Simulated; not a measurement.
Reactions of CH6Cl2Si2 (`C[Si]([SiH3])(Cl)Cl`).

Computed with an electronic-structure code on PBE0-D4/def2-TZVP structures; ΔE is electronic, products minus reactants. CCSD(T)/CBS adds triple-zeta CCSD(T) − MP2 to the extrapolated MP2 energy (def2 sets, frozen cores). This one scheme is used for every species. DFT in def2-TZVPP. def2 core potentials past Kr. For Ga, Ge, In, Se outer-core shells are correlated without core-valence functions, which leaves a few kJ/mol of doubt a bond. Scalar relativity is left out up to krypton. One conformer a species, not always the lowest.

```csv
reaction,CCSD(T)/CBS(def2) (kJ/mol)
`C[Si]([SiH3])(Cl)Cl` + `NBCl` → `C[Si](N)(Cl)Cl` + `[SiH3]BCl`,?
`C[Si]([SiH3])(Cl)Cl` → `[SiH3]C([SiH3])(Cl)Cl`,356
`C[Si]([SiH3])(Cl)Cl` + `[CH3][GaH][Cl]` → `C[Si](Cl)(Cl)Cl` + `[CH3][GaH][SiH3]`,21
`C[Si]([SiH3])(Cl)Cl` → `Cl[Si]Cl` + `C[SiH3]`,?
`C[Si]([SiH3])(Cl)Cl` + `[GeH3][SeH]` → `[SiH3][Se][GeH3]` + `C[SiH](Cl)Cl`,-69
`C[Si]([SiH3])(Cl)Cl` + `[OH][In]([F])[SH]` → `[F][In]([SH])[O][SiH3]` + `C[SiH](Cl)Cl`,-101
`C[Si]([SiH3])(Cl)Cl` + CH₃OH → `CO[Si]([SiH3])(Cl)Cl` + CH₄,?
`C[Si]([SiH3])(Cl)Cl` + `F[SiH2]N[SiH3]` → `F[SiH2]N[SiH2][SiH3]` + `C[SiH](Cl)Cl`,3
`C[Si]([SiH3])(Cl)Cl` + H₂S → `C[Si](S)(Cl)Cl` + SiH₄,-62
`C[Si]([SiH3])(Cl)Cl` → `C[SiH2][SiH](Cl)Cl`,12
```

Question: Fill in the missing values. (Best estimate.)

Answer: The calculation gave: `C[Si]([SiH3])(Cl)Cl` + `NBCl` → `C[Si](N)(Cl)Cl` + `[SiH3]BCl`: +89.0 kJ/mol; `C[Si]([SiH3])(Cl)Cl` → `Cl[Si]Cl` + `C[SiH3]`: +160.8 kJ/mol; `C[Si]([SiH3])(Cl)Cl` + CH₃OH → `CO[Si]([SiH3])(Cl)Cl` + CH₄: -109.8 kJ/mol.

Largest T1 diagnostic: 0.016, for `[OH][In]([F])[SH]`.

Wall-clock times of runs on species here (3 to 13 atoms): PBE0-D4/def2-TZVPP single point (24 runs), 0.25 to 19 s each on 2 to 4 threads; PBE0-D4/def2-TZVP vibrational analysis (20 runs), 1.7 s to 4.4 min each on 2 to 4 threads, plus one NVIDIA H100 GPU for one of the runs. They ran on various AMD EPYC, Arm Neoverse and Intel Xeon processors (where recorded). Some hosts and some GPUs were shared with other jobs. The program was a development build.
